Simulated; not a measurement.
One start relaxed at several levels (unnamed code in 6-31G; correlated levels with the program's default frozen cores; HF unrestricted, PBE unrestricted, MP2 restricted, CCSD(T) restricted, FCI restricted): [BFH]+, multiplicity 1.

```xyz
3

B      0.0013    -0.0032     0.0107
F      1.1845     0.0439     0.0249
H     -1.1858    -0.0407    -0.0356
```
Charge +1, spin multiplicity 1.

FCI started from a stationary point reached with frozen-core CCSD(T)/6-31G. Bonds are judged by distance (1.2 times the sum of covalent radii, 1.32 for bridging hydrogen, 1.5 where pieces are held stiffly; atoms across a flat four-ring of two O, N, S or halogen bridges, and doubly bridged s-block atoms, are not joined).

| level | first stationary point | lowering from it (kcal/mol) | final structure | point group | B–F bonds (Å) | B–H bonds (Å) | lowest mode (cm⁻¹) | rough cost (core-s, shared machine) |
|---|---|---|---|---|---|---|---|---|
| HF | minimum | 0.0 | same bonds, linear | C∞v | 1.248 | 1.162 | 790 | 4 |
| PBE | minimum | 0.0 | same bonds, linear | C∞v | 1.264 | 1.187 | 694 | 7 |
| MP2 | minimum | 0.0 | same bonds, linear | C∞v | 1.265 | 1.174 | 725 | 4 |
| CCSD(T) | minimum | 0.0 | same bonds, linear | C∞v | 1.268 | 1.182 | 704 | 8 |
| FCI | minimum | 0.0 | same bonds, linear | C∞v | 1.269 | 1.182 | 704 | 4000 (from a pre-relaxed start) |

No other multiplicity that converged ends lower.
HF, PBE: At the end point <S²> = 0.00.
CCSD(T): The T1 diagnostic is 0.023, a warning sign for a single-reference method.
FCI: Full CI is exact only within this basis and frozen core, and gives the lowest state of the symmetry of its starting determinant.
